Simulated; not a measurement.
Pa7+, configuration [Hg] 6p4. All-electron calculation, non-relativistic Kohn-Sham, TPSS, spin-polarised, spherical densities, point nucleus; open shells are filled with parallel spins first (spin-orbit coupling, left out, can overturn this in heavy ions); meta-GGA in the generalised Kohn-Sham scheme; relativity is left out, which matters for an element this heavy. Program: a radial shooting solver on a logarithmic mesh with Libxc functionals.

Normalised radial functions P(r) = r R(r), r in bohr:

r	6s down
0.001759	0.0524
0.002365	0.0664
0.003154	0.0819
0.004207	0.0982
0.005656	0.1132
0.007543	0.1218
0.01006	0.1181
0.01353	0.0930
0.01804	0.0404
0.02426	-0.0427
0.03235	-0.1344
0.04315	-0.1944
0.05801	-0.1612
0.07737	-0.0055
0.1032	0.2015
0.1387	0.2692
0.1851	0.0435
0.2468	-0.3063
0.3318	-0.3324
0.4426	0.1289
0.5903	0.5536
0.7936	0.2912
1.059	-0.4807
1.412	-0.9731
1.898	-0.7938
2.532	-0.3389
3.377	-0.0733
4.54	-0.0062

6s down: eigenvalue -108.30 eV, 5 radial nodes at r = 0.0211, 0.0780, 0.192, 0.415, 0.891 bohr, <r> = 1.58 bohr, 90 % of the charge inside 2.20 bohr.

The run behind this took 0.29 s of wall time on one thread (processor not recorded).
